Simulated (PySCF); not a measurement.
## Computed vibrations of [Dy(ox)]+

[Dy(ox)]+ (singlet in the valence; each metal's 4f electrons, 9 of them, lie in its core potential, out of spins and levels). PySCF 2.14.0, RKS BP86, Dy lcecp-1-SVP with ECP55, O def2-SVP, C def2-SVP; non-relativistic Hamiltonian with scalar-relativistic core potentials where named; density fitting; no spin-orbit coupling. Central differences of gradients.

```xyz
7

Dy    0.0000    0.0000   -0.9601
O     1.2686    0.0000    0.5950
O    -1.2686    0.0000    0.5950
C     0.7937    0.0000    1.9128
C    -0.7937    0.0000    1.9128
O     1.4709    0.0000    2.8901
O    -1.4709    0.0000    2.8901
```

Run from Python with OMP_NUM_THREADS=2. Where DIIS fails, smearing, a level shift and second-order steps follow.
It took 110 s on 2 threads of Arm Neoverse V1, on a shared host.

Task: What are the harmonic wavenumbers and infrared intensities?

Result: Modes are labelled in C2v; negative numbers are unstable modes, those under 60 cm⁻¹ near the noise; a finer grid moves soft modes by up to 10 cm⁻¹.
```csv
cm⁻¹,km/mol,symmetry
90,0.0,a2
142,5.8,b1
313,15.7,a1
327,0.3,a1
368,12.3,b2
465,41.9,b1
511,5.2,b2
579,2.7,a1
737,44.5,b2
770,0.0,a2
830,146.3,a1
852,60.3,b2
1042,377.4,a1
1871,84.8,b2
1872,462.0,a1
```

Task: Is this a minimum?

Result: Yes. Ideal gas at 298.15 K and 1 bar: S = 363.0 J/(mol K), Cp = 97.3 J/(mol K), H − H(0 K) = 19.2 kJ/mol (rigid rotor, harmonic modes, spin degeneracy alone, that of the 4f electrons in the core included).

An lcecp potential fixes the number of 4f electrons, so in runs with it no electron can move into or out of that shell.
